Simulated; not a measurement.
Series ZnX2: PBE0-D4/def2-SVP single points on relaxed structures, gas phase. Core potentials for I, no spin–orbit coupling. Binding counts from free atoms in the multiplicity of their measured ground term, without zero-point energy. The structures are stationary points that may keep the symmetry of their start.

```json
{"species": "ZnCl2", "atoms": "3", "state": "singlet", "geometry": "PBE-D4/def2-TZVP", "HOMO (eV)": "-8.76", "LUMO (eV)": "-1.44", "gap (eV)": "7.32", "binding per atom (eV)": "2.26", "point group (within 0.1 Å)": "D∞h"}
{"species": "ZnI2", "atoms": "3", "state": "singlet", "geometry": "r2SCAN-D4/def2-TZVP", "HOMO (eV)": "-7.73", "LUMO (eV)": "-1.76", "gap (eV)": "5.97", "binding per atom (eV)": "1.72", "point group (within 0.1 Å)": "D∞h"}
{"species": "ZnBr2", "atoms": "3", "state": "singlet", "geometry": "PBE0-D4/def2-TZVP", "HOMO (eV)": "-8.35", "LUMO (eV)": "-1.60", "gap (eV)": "6.75", "binding per atom (eV)": "2.05", "point group (within 0.1 Å)": "D∞h"}
{"species": "ZnH2", "atoms": "3", "state": "singlet", "geometry": "r2SCAN-D4/def2-TZVP", "HOMO (eV)": "-7.78", "LUMO (eV)": "1.25", "gap (eV)": "9.03", "binding per atom (eV)": "1.49", "point group (within 0.1 Å)": "D∞h"}
{"species": "ZnF2", "atoms": "3", "state": "singlet", "geometry": "PBE-D4/def2-TZVP", "HOMO (eV)": "-9.76", "LUMO (eV)": "-1.62", "gap (eV)": "8.14", "binding per atom (eV)": "2.65", "point group (within 0.1 Å)": "D∞h"}
{"species": "Zn(CN)2 (ZnC2N2)", "atoms": "5", "state": "singlet", "geometry": "PBE0-D4/def2-SVP", "HOMO (eV)": "-10.06", "LUMO (eV)": "-1.79", "gap (eV)": "8.27", "binding per atom (eV)": "4.69", "point group (within 0.1 Å)": "D∞h"}
{"species": "Zn(OH)2 (ZnO2H2)", "atoms": "5", "state": "singlet", "geometry": "r2SCAN-D4/def2-TZVP", "HOMO (eV)": "-7.77", "LUMO (eV)": "-0.67", "gap (eV)": "7.09", "binding per atom (eV)": "2.99", "point group (within 0.1 Å)": "C2"}
{"species": "Zn(CCH)2 (C4H2Zn)", "atoms": "7", "state": "singlet", "geometry": "r2SCAN-D4/def2-SVP", "HOMO (eV)": "-7.84", "LUMO (eV)": "-0.55", "gap (eV)": "7.29", "binding per atom (eV)": "4.50", "point group (within 0.1 Å)": "D∞h"}
{"species": "Zn(NH2)2 (ZnN2H4)", "atoms": "7", "state": "singlet", "geometry": "PBE-D4/def2-TZVP", "HOMO (eV)": "-6.27", "LUMO (eV)": "-0.02", "gap (eV)": "6.25", "binding per atom (eV)": "2.92", "point group (within 0.1 Å)": "–"}
{"species": "Zn(SiH3)2 (ZnSi2H6)", "atoms": "9", "state": "singlet", "geometry": "PBE-D4/def2-SVP", "HOMO (eV)": "-6.89", "LUMO (eV)": "-0.75", "gap (eV)": "6.13", "binding per atom (eV)": "2.57", "point group (within 0.1 Å)": "D3"}
{"species": "ZnMe2 (C2H6Zn)", "atoms": "9", "state": "singlet", "geometry": "r2SCAN-D4/def2-TZVP", "HOMO (eV)": "-7.04", "LUMO (eV)": "0.51", "gap (eV)": "7.54", "binding per atom (eV)": "3.45", "point group (within 0.1 Å)": "D3"}
```

The gap (eV) runs from 5.97 (ZnI2) to 9.03 (ZnH2).

Cost: 33 of the runs behind this (inputs of 3 to 9 atoms) took 0.25 to 33 s of wall time each (median 2.2 s), on 4 threads of various Arm Neoverse and Intel Xeon processors. Of these: PBE0-D4/def2-SVP single point (11 runs, 3 to 9 atoms), 0.25 to 2.9 s each; PBE0-D4/def2-TZVP single point (11 runs, 3 to 9 atoms), 0.5 to 5.5 s each; PBE-D4/def2-TZVP relaxation (3 runs, 3 to 7 atoms), 1.6 to 18 s each; PBE0-D4/def2-SVP relaxation (5 atoms), 5.5 s; PBE0-D4/def2-TZVP relaxation (3 atoms), 6.5 s; r2SCAN-D4/def2-SVP relaxation (7 atoms), 7 s. Launch command: `dft run in.yaml --threads 4 --pin off --events-out ev --progress --plain --max-ram 3916MiB`. Each time covers all that its run computed. The hosts were shared, and the program was a development build.
